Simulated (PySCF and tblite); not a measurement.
The numbers below are computed, except where a source is named.
C7H12O, numbered as in [CH3:1][O:2][C@@H:3]1[CH2:4][C@H:5]2[CH2:6][C@@H:7]1[CH2:8]2. The ensemble was built from 60 distance-geometry starts (ETKDG and KDG, MMFF94s, GFN2-xTB) and rests on GFN2-xTB geometries. Energies: B3LYP-D3(BJ)/pcSseg-1 (IEF-PCM, dichloromethane), with GFN2-xTB thermal terms (modes under about 100 cm⁻¹ blended into free rotors). Symmetry numbers and mirror images are counted. Conformers within 3 kcal/mol (GFN2-xTB free energy) were kept, 10 at most. GIAO shieldings: B3LYP/pcSseg-1 (IEF-PCM, dichloromethane). Shifts are against TMS (¹H), TMS (¹³C) at the same level. Programs: PySCF with density fitting and tblite.

Torsions listed: C1–O2–C3–C4. The 4-ring runs over atoms 5–6–7–8. The 5-ring runs over atoms 3–4–5–6–7.

```csv
conformer,shape,point group,mirror pair,ΔE(DFT),Δ(G−E) at 230 K,δ C7 (ppm)
1,"4-ring puckered (ring torsions 34, -34, 34, -34°); 5-ring envelope (ring torsions -45, 67, -67, 44, 0°); -175°",C1,no,0.00,0.00,43.4
2,"4-ring puckered (ring torsions 34, -34, 34, -34°); 5-ring envelope (ring torsions -44, 67, -67, 45, 0°); -79°",C1,no,0.14,0.04,49.0
```

Energies in kcal/mol; the thermal term leaves out symmetry numbers and mirror images.

Task: Work out the weights at 230 K and the ¹³C shift of C7 under fast exchange.

Result: RT = 0.457 kcal/mol. Each conformer gets RT ln(σ/g), with σ the rotational symmetry number and g = 2 for a mirror pair: 1: σ = 1, g = 1, G = 0.00 + 0.00 + 0.00 = 0.00, 0.00 above the lowest, exp(−ΔG/RT) = 1.000; 2: σ = 1, g = 1, G = 0.14 + 0.04 + 0.00 = 0.18, 0.18 above the lowest, exp(−ΔG/RT) = 0.674. The sum is 1.674, so the weights are 59.7, 40.3 %. The averaged shift is 45.6 ppm. At 298.15 K it is 45.8 ppm. At 298.15 K the leading conformer alone gives 43.4 ppm and bare DFT energies give 45.8 ppm.

Timing: the calculation behind this (20 atoms in its input) took 51 s on one thread of Arm Neoverse V2. The host was shared with other jobs.
